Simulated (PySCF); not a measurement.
Al(F)(OH)2(OH2) (AlFH₄O₃), SMILES O.[OH][Al]([OH])[F] (of its parts, which are bonded in the computed structure), neutral, multiplicity 1.

Coordinates come from a B3LYP-D3(BJ)/def2-SVP optimisation. The structure was generated by enumeration; whether it is a known compound was not checked. One conformer was computed; it need not be the lowest.

Two levels are set side by side: PBE/def2-TZVP (PySCF) and B3LYP/def2-TZVP (PySCF). Same geometry, gas phase. Differences are taken from unrounded values.

| quantity | PBE |
|---|---|
| orbital gap (eV) | 5.72 |
| highest occupied level (eV) | -6.84 |
| lowest empty level (eV) | -1.12 |
| dipole moment (D) | 2.42 |
| mean polarisability (bohr³) | 36.8 |

These are the PBE values. What does B3LYP give? (Estimate from the structure and the level; the computed values follow.)


| quantity | B3LYP | PBE minus B3LYP |
|---|---|---|
| orbital gap (eV) | 7.69 | -1.97 |
| highest occupied level (eV) | -8.30 | 1.46 |
| lowest empty level (eV) | -0.61 | -0.51 |
| dipole moment (D) | 2.43 | -0.01 |
| mean polarisability (bohr³) | 34.4 | 2.3 |

PBE's occupied levels lie high since its potential decays too fast outside the molecule; exact exchange lowers them and widens the gap. Loosely held outer electrons make PBE densities more polarisable. Differences between two approximate levels are no errors against the true value.

Rough cost on one machine, each run with all the roots and properties that it gave: B3LYP against PBE within a factor of 2.
